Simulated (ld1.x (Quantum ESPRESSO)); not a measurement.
## u(r) = r·R(r): atom against pseudo-atom (thorium)

Columns: radius, all-electron u(r) and pseudo u(r) of the 7s shell (level -4.45 eV) of thorium in the configuration [Xe] 4f14 5d10 6s2 5f0 6p6 6d2 7s2 7p0; PBEsol, scalar-relativistic, TM scheme, ld1.x (Quantum ESPRESSO) 7.5.

| r (bohr) | all-electron | pseudo |
| --- | --- | --- |
| 0.159 | 0.0215 | 0.0127 |
| 0.318 | -0.0822 | 0.0256 |
| 0.477 | 0.1511 | 0.0390 |
| 0.636 | 0.1562 | 0.0532 |
| 0.795 | -0.0051 | 0.0685 |
| 0.954 | -0.1717 | 0.0853 |
| 1.113 | -0.2684 | 0.1039 |
| 1.272 | -0.2852 | 0.1249 |
| 1.431 | -0.2393 | 0.1488 |
| 1.590 | -0.1535 | 0.1763 |
| 1.749 | -0.0477 | 0.2081 |
| 1.908 | 0.0633 | 0.2446 |
| 2.067 | 0.1696 | 0.2860 |
| 2.226 | 0.2656 | 0.3318 |
| 2.385 | 0.3482 | 0.3804 |
| 2.544 | 0.4168 | 0.4292 |
| 2.703 | 0.4715 | 0.4749 |
| 2.862 | 0.5134 | 0.5139 |
| 3.021 | 0.5437 | 0.5438 |
| 3.180 | 0.5639 | 0.5639 |
| 3.339 | 0.5754 | 0.5754 |
| 3.498 | 0.5794 | 0.5794 |
| 3.657 | 0.5771 | 0.5771 |
| 3.816 | 0.5696 | 0.5696 |
| 3.975 | 0.5579 | 0.5579 |
| 4.134 | 0.5428 | 0.5428 |

**Question.** How many radial nodes do the two functions have?

**Answer.** The all-electron 7s function has n − l − 1 = 6 (the table is too coarse to show those close to the nucleus); the pseudo-wave has 0, since the states of the same l below it are removed with the core.

**Question.** At about which radius was the pseudo-wave matched?

**Answer.** 3.18 bohr. The columns agree to 0.0005 from 3.02 bohr on; several derivatives are matched, so the curves merge somewhat inside the radius.

**Question.** Is the pseudo-wave norm-conserving?

**Answer.** Yes: the TM scheme keeps the norm inside the radius equal to the all-electron one, which fixes the energy derivative of the logarithmic derivative at the level.

Time and hardware: the run behind this took 1.9 s on one thread (processor not recorded).
